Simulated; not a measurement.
Born–Oppenheimer molecular dynamics of BClF2H (5 atoms, charge 0, multiplicity 2). It starts at the highest image of a converged band. Of that band: The top lies less than 8 meV above the higher end, about what the thresholds resolve: that end is a shoulder or a very shallow well. A vibrational analysis at the climbing image gives one clearly imaginary mode, 110i cm⁻¹: a first-order saddle point.

All numbers below come from UKS BHLYP-D4/def2-SVP.

```yaml
ensemble: NVE (velocity Verlet)
time_step: 0.5 fs
steps_asked: 200
starting_velocities_drawn_for: 300 K
seed: 10646
```

First frame:

```xyz
5
Properties=species:S:1:pos:R:3
B 0.000 0.007 -0.102
H 0.000 0.021 1.720
F 1.133 -0.007 -0.723
F -1.133 -0.007 -0.723
Cl 0.000 -0.014 3.058
```

Question: How far do the bonds stretch over the last three quarters of this one trajectory? (Pairs bonded in most of those frames.)

Answer: 
```csv
bond,mean (Å),spread (Å),shortest,longest
B1–F3,1.294,0.034,1.23,1.35
B1–F4,1.292,0.016,1.25,1.31
```

Pairs bonded in part of these frames only: B1–H2 50 %, H2–Cl5 53 %.

Mean temperature of the second half: 578 K. The conserved energy stayed within 0.99 meV per atom of its start (net change -0.62 meV per atom), so the integration is sound. The kinetic energy rose, since the run started high on the potential surface and went downhill. It ends in pieces (BF2H + Cl), so much of that is their flight and rotation, not heat. A run of 0.1 ps of so small a system gives no equilibrium averages.

Run time: 11 min on 1 thread of Arm Neoverse V1, on a shared host, peak memory 0.15 GiB.
